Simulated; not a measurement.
Task: Calculated with a radial shooting solver on a logarithmic mesh with Libxc functionals: scalar-relativistic Kohn-Sham, PBE, spin-unpolarised, spherical densities, point nucleus. Each species is in its NIST ground configuration. Rank Po4+, Hg4+, Ta4+, Ir4+, Pt4+, Au4+, W4+, Pb4+, Rn4+, Hf4+, At4+, Bi4+, Re4+, Os4+, Tl4+ by mean radius of the outermost orbital (bohr), largest first.

Result: At4+ 2.17, Rn4+ 2.09, Bi4+ 1.95, Po4+ 1.88, Ta4+ 1.73, W4+ 1.66, Re4+ 1.60, Os4+ 1.54, Ir4+ 1.48, Pt4+ 1.43, Au4+ 1.38, Hg4+ 1.34, Hf4+ 1.30, Tl4+ 1.30, Pb4+ 1.26.

Cost: 30 timed runs behind this took 0.15 to 0.19 s of wall time each (median 0.17 s), on one thread (processor not recorded).
